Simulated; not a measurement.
An input meant for B5H8I⁺, that is nido-B5H9 (I for H, site b on B) with one electron fewer (charge 1, doublet).

```yaml
crystal:
  periodic: [false, false, false]
  atoms:
    - {symbol: B, position_ang: [-1.167021, 0.530503, 0.040122]}
    - {symbol: B, position_ang: [0.339070, 0.688196, 1.027601]}
    - {symbol: B, position_ang: [-0.266084, -0.821100, 0.536603]}
    - {symbol: B, position_ang: [-0.286124, -0.523505, -1.135434]}
    - {symbol: B, position_ang: [1.220396, -0.365535, -0.147982]}
    - {symbol: I, position_ang: [-0.833583, -2.574052, 1.683061]}
    - {symbol: H, position_ang: [-2.313528, 0.822025, 0.208412]}
    - {symbol: H, position_ang: [0.588694, 1.125009, 2.111417]}
    - {symbol: H, position_ang: [-0.615864, -1.208834, -2.057049]}
    - {symbol: H, position_ang: [2.286267, -0.905597, -0.153459]}
    - {symbol: H, position_ang: [-0.403116, 1.603909, 0.359256]}
    - {symbol: H, position_ang: [1.399018, 0.927144, 0.217115]}
    - {symbol: H, position_ang: [0.927173, 0.012556, -1.415737]}
    - {symbol: H, position_ang: [-0.875298, 0.689271, -1.273927]}
basis:
  gaussian: {orbitals: def2-mTZVP}
total_charge: 1
magnetization: {spin_polarized: true, initial_magnetization: 1}
hamiltonian: {xc: {name: HF}}
correlation: {method: mp2, frozen_orbitals: {B: 9}}
scf: {lower_state_search: light}
output: {forces: true}
```

```sh
$ dft run in.yaml --threads 4 --pin off --events-out ev --progress --plain --max-ram 4787MiB
```

Output, abridged:

```
Functional definition: HF
Error: "frozen_orbitals" has no count for I
```

In this input frozen orbitals are typed for one element alone, and the program wants a count for each (the count typed has to fit that element's core, too). The program refused the input.

Time and hardware: the calculation behind this (14 atoms in its input) lasted 0.05 s of wall time on 4 threads of Arm Neoverse V2. The host was shared, so the time is rough. The program was a development build.
